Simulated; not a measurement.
**Four-centre ligand exchange**

Start structure (GeH₆S, closed shell), relaxed at PBE0-D4/def2-TZVP:

```csv
atom,x (Å),y (Å),z (Å)
Ge1,-0.9667,-0.8725,-0.5982
H2,0.4261,-0.7641,-1.2342
H3,-1.8632,-1.7281,-1.5089
H4,-1.5809,0.5263,-0.4615
H5,-0.8605,-1.5369,0.7785
H6,2.3533,0.7744,0.8704
S7,1.3551,1.3474,1.5595
H8,1.1368,2.2535,0.5945
```

The step: GeH₄ + H₂S → GeH₄S ([SH][GeH3]) + H₂; bonds formed: Ge1–S7, H2–H6; bonds broken: Ge1–H2, H6–S7. Basis: def2-TZVPP and def2-QZVPP; cores frozen in the correlated methods. Filled d shells of the heavier atoms are correlated. The def2 sets are not built for correlating such inner shells, so the correlated values are less sure here. Extrapolation: Hartree–Fock as exp(−7.88 √X), correlation as X^−2.97. Energies below are by CCSD(T) at an estimated basis limit (MP2 extrapolated from triple and quadruple zeta, plus CCSD(T) − MP2 in triple zeta).

Problem. What are the electronic barrier and the energy of the step, from the start structure to the end structure? (Judge from chemistry; the value comes from the calculation.)

Solution. By the calculation: Barrier 57.26 kcal/mol; step energy -4.80 kcal/mol (downhill); reverse barrier, their difference, 62.05 kcal/mol. Barrier and step energy count from the start structure, the reverse barrier from the end structure.

The saddle point: One imaginary mode of 1423i cm⁻¹.
```csv
pair,start (Å),saddle (Å),end (Å)
Ge1–S7,3.87,2.65,2.23
H2–H6,3.24,0.98,0.75
Ge1–H2,1.53,1.83,3.95
H6–S7,1.34,1.69,3.15
```

Zero-point energy (harmonic, PBE0-D4): ZPE is 28.84 kcal/mol at the start and 27.82 kcal/mol at the saddle, so the barrier goes from 57.26 to 56.24 kcal/mol.

The T1 diagnostic stays at or below 0.015.

Labels in which every atom is bracketed show which atoms are joined, not bond orders.

For scale, one of the runs: CCSD(T)/def2-TZVPP, 174 basis functions, launched by `dft run in.yaml --threads 2 --pin off --events-out ev --progress --plain --max-ram 4352MiB`. Hardware: 2 CPU threads, shared host. Wall time 38 s; peak host memory 1.4 GiB.
